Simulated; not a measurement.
Several starts with the same atoms were relaxed. C3H6Ge2. Multiplicity 1 throughout.

Method: PBE0/def2-TZVP, restricted.

```csv
,start,first stationary point,final structure,point group,ΔE (kcal/mol)
A,C=[C]1[GeH]=[Ge@SP2]1[CH3],minimum,"formed Ge–H (bonds: 1 C–C, 3 C–Ge, 5 C–H, 1 Ge–Ge, 2 Ge–H)",C1,20.0
B,C#[C][Ge]([CH3])=[GeH2],minimum,same bonds,C1,28.6
C,[CH]1=[GeH][CH2][GeH]=[CH]1,minimum,same bonds,C2,24.5
D,[GeH][C]1=C[C@@H]1[GeH3],minimum,same bonds,C1,61.8
E,[CH2]=[GeH][GeH]1[CH]=[CH]1,minimum,same bonds,Cs,51.0
F,C1=[CH][GeH2][Ge][CH2]1,minimum,same bonds,Cs,0.0
```

ΔE is the electronic energy of the final structure above the lowest one found. Bonds are judged by distance (1.2 times the sum of covalent radii, 1.32 for bridging hydrogen, 1.5 where pieces are held stiffly; atoms across a flat four-ring of two O, N, S or halogen bridges, and doubly bridged s-block atoms, are not joined). A few starts can't show that the lowest structure is among them. Each isomer stands in the conformation that its start led to.
C: The multiplicity was held at 1; other spin states were not compared, and one may lie lower.
